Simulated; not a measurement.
Reactions of F3HSeZr, SMILES `[F][Zr]([F])([F])[SeH]`.

Program: an electronic-structure code. Geometries: PBE0-D4/def2-TZVP. ΔE: electronic, gas phase. CCSD(T)/CBS is the MP2 limit (def2-TZVPP, def2-QZVPP) plus CCSD(T) − MP2 in def2-TZVPP, frozen cores. This one scheme is used for every species. DFT in def2-TZVPP. B3LYP here is the variant with VWN-RPA as its local correlation; programs differ in this. def2 core potentials past Kr. For Se, Zr outer-core shells are correlated without core-valence functions, which leaves a few kJ/mol of doubt a bond. Scalar relativity is left out up to krypton. Each species was taken in one conformer, which may not be the lowest.

```csv
reaction,CCSD(T)/CBS(def2) (kJ/mol)
`[F][Zr]([F])([F])[SeH]` + `CC(C)[NH][AlH2]` → `CC(C)[NH][Zr]([F])([F])[F]` + `[AlH2][SeH]`,-11
`[F][Zr]([F])([F])[SeH]` + H₂O → `[OH][Zr]([F])([F])[F]` + H₂Se,-35
`[F][Zr]([F])([F])[SeH]` + `CC(C)(C)C` → `CC(C)(C)[CH2][Zr]([F])([F])[F]` + H₂Se,?
`[F][Zr]([F])([F])[SeH]` + H₂Se → `[F][Zr]([F])([SeH])[SeH]` + H–F,69
`[F][Zr]([F])([F])[SeH]` + `F[SiH](F)[SeH]` → `[F][Zr]([F])([SeH])[SeH]` + `F[SiH](F)F`,-27
`[F][Zr]([F])([F])[SeH]` + `CC(C)(C)C[Si](F)(F)F` → `CC(C)(C)[CH2][Zr]([F])([F])[F]` + `F[Si](F)(F)[SeH]`,92
`[F][Zr]([F])([F])[SeH]` + `O[SiH]` → `[OH][Zr]([F])([F])[SeH]` + `F[SiH]`,?
```

**Question.** Fill in the missing values. (Estimate.)

**Answer.** Computed: `[F][Zr]([F])([F])[SeH]` + `CC(C)(C)C` → `CC(C)(C)[CH2][Zr]([F])([F])[F]` + H₂Se: +141.6 kJ/mol; `[F][Zr]([F])([F])[SeH]` + `O[SiH]` → `[OH][Zr]([F])([F])[SeH]` + `F[SiH]`: +11.6 kJ/mol.

Largest T1 diagnostic: 0.017, for `[OH][Zr]([F])([F])[F]`.

Wall times of runs on species here (2 to 20 atoms): PBE0-D4/def2-TZVPP single point (18 runs), 0.15 to 15 s each on 2 to 4 threads, plus one NVIDIA H100 GPU for 4 of the runs; PBE0-D4/def2-TZVP vibrational analysis (13 runs), 0.8 s to 4.3 min each on 2 to 4 threads. They ran on various AMD EPYC and Arm Neoverse processors (where recorded). Some hosts and some GPUs were shared, so the times are rough. The program was a development build.
